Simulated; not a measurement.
# A relaxation, step by step

CH6BFO2, closed shell, PBE0-D4/def2-TZVP. Settings:

```yaml
hamiltonian: {xc: pbe0, dispersion: d4}
relax: {f_tol: 0.005, max_steps: 200}
```

Start, a step off a saddle point along its unstable mode:

```
atom    x (Å)    y (Å)    z (Å)
  B1  -0.4565   0.0132  -0.2573
  C2   0.4219  -0.0516   1.0515
  O3  -0.7863  -1.1042  -1.0258
  O4  -1.2063   1.1568  -0.4329
  H5   1.1830   0.3994  -0.3539
  F6   1.2895   0.5226  -1.1284
  H7  -0.4944  -0.1945   1.6366
  H8   1.0695  -0.9202   1.2722
  H9   0.8950   0.8284   1.5263
 H10  -0.0704  -1.7368  -1.1493
 H11  -1.8449   1.0871  -1.1389
```

```
               step  energy less the last (meV)  largest force component (eV/Å)
                  1                      2226.8                          14.643
                  3                       594.2                           1.030
                  5                       372.2                           0.612
 7 (rejected trial)                       405.4                           1.958
 9 (rejected trial)                       346.2                           0.897
                 11                       335.4                           0.220
                 13                       329.6                           0.079
15 (rejected trial)                       323.8                           1.117
                 17                       298.6                           0.288
                 19                       232.3                           0.918
                 21                       114.1                           0.764
                 23                        63.0                           1.011
                 25                        25.2                           0.186
                 27                        11.7                           0.344
                 29                         5.7                           0.110
                 31                         2.6                           0.292
                 33                         0.5                           0.021
                 35                         0.0                           0.020
                 37                         0.0                           0.006
                 38                         0.0                           0.003
```

Step 17, positions (Å) and forces (eV/Å):

| atom | x | y | z | Fx | Fy | Fz |
| --- | --- | --- | --- | --- | --- | --- |
| B1 | -0.704 | -0.110 | -0.165 | 0.009 | 0.053 | -0.035 |
| C2 | 0.232 | -0.225 | 1.093 | -0.069 | 0.016 | 0.018 |
| O3 | -1.109 | -1.179 | -0.918 | 0.023 | 0.015 | 0.050 |
| O4 | -1.158 | 1.130 | -0.531 | 0.087 | -0.217 | -0.008 |
| H5 | 1.574 | 1.231 | -0.677 | 0.229 | -0.119 | -0.219 |
| F6 | 2.283 | 0.859 | -1.149 | -0.288 | 0.158 | 0.193 |
| H7 | -0.358 | -0.591 | 1.941 | 0.021 | -0.033 | 0.005 |
| H8 | 1.059 | -0.924 | 0.949 | 0.000 | -0.001 | 0.002 |
| H9 | 0.640 | 0.739 | 1.405 | 0.003 | -0.019 | -0.011 |
| H10 | -0.720 | -2.016 | -0.653 | -0.051 | 0.128 | 0.004 |
| H11 | -1.741 | 1.084 | -1.296 | 0.035 | 0.019 | 0.002 |

Step 27, positions (Å) and forces (eV/Å):

| atom | x | y | z | Fx | Fy | Fz |
| --- | --- | --- | --- | --- | --- | --- |
| B1 | -0.531 | -0.292 | -0.187 | -0.036 | -0.033 | -0.007 |
| C2 | 0.297 | -0.456 | 1.130 | 0.052 | 0.005 | 0.078 |
| O3 | -1.407 | -1.219 | -0.677 | 0.040 | 0.045 | 0.030 |
| O4 | -0.400 | 0.861 | -0.933 | -0.009 | -0.132 | 0.011 |
| H5 | 1.051 | 1.701 | -0.944 | 0.304 | 0.144 | 0.009 |
| F6 | 1.909 | 2.102 | -0.923 | -0.344 | -0.153 | 0.003 |
| H7 | -0.368 | -0.561 | 1.997 | 0.070 | 0.011 | -0.085 |
| H8 | 0.914 | -1.363 | 1.096 | -0.054 | 0.076 | 0.007 |
| H9 | 0.960 | 0.394 | 1.312 | -0.062 | -0.086 | -0.018 |
| H10 | -1.483 | -2.013 | -0.143 | 0.029 | 0.098 | -0.027 |
| H11 | -0.942 | 0.845 | -1.729 | 0.008 | 0.024 | -0.001 |

Step 37, positions (Å) and forces (eV/Å):

```tsv
atom	x	y	z	Fx	Fy	Fz
B1	-0.497	-0.347	-0.232	0.002	0.000	0.001
C2	0.357	-0.498	1.070	-0.001	0.000	-0.001
O3	-1.524	-1.168	-0.593	-0.004	0.002	-0.006
O4	-0.223	0.678	-1.107	0.000	0.000	0.000
H5	0.989	1.791	-0.862	-0.003	-0.002	0.000
F6	1.693	2.377	-0.645	0.003	0.002	0.001
H7	-0.277	-0.453	1.961	-0.001	0.000	0.001
H8	0.861	-1.469	1.095	0.001	-0.002	0.000
H9	1.118	0.279	1.158	0.001	0.001	0.000
H10	-1.696	-1.874	0.032	0.002	-0.002	0.005
H11	-0.801	0.685	-1.876	0.000	0.000	-0.001
```

Last step (38):

B1  (-0.497, -0.348, -0.232)
C2  (0.358, -0.498, 1.070)
O3  (-1.525, -1.168, -0.593)
O4  (-0.221, 0.676, -1.109)
H5  (0.988, 1.791, -0.861)
F6  (1.690, 2.379, -0.643)
H7  (-0.277, -0.452, 1.960)
H8  (0.860, -1.470, 1.095)
H9  (1.119, 0.277, 1.156)
H10  (-1.697, -1.872, 0.034)
H11  (-0.799, 0.684, -1.878)
(Å)

The run took about 94 s on 4 CPU threads of an Intel Xeon Platinum 8259CL (shared host).
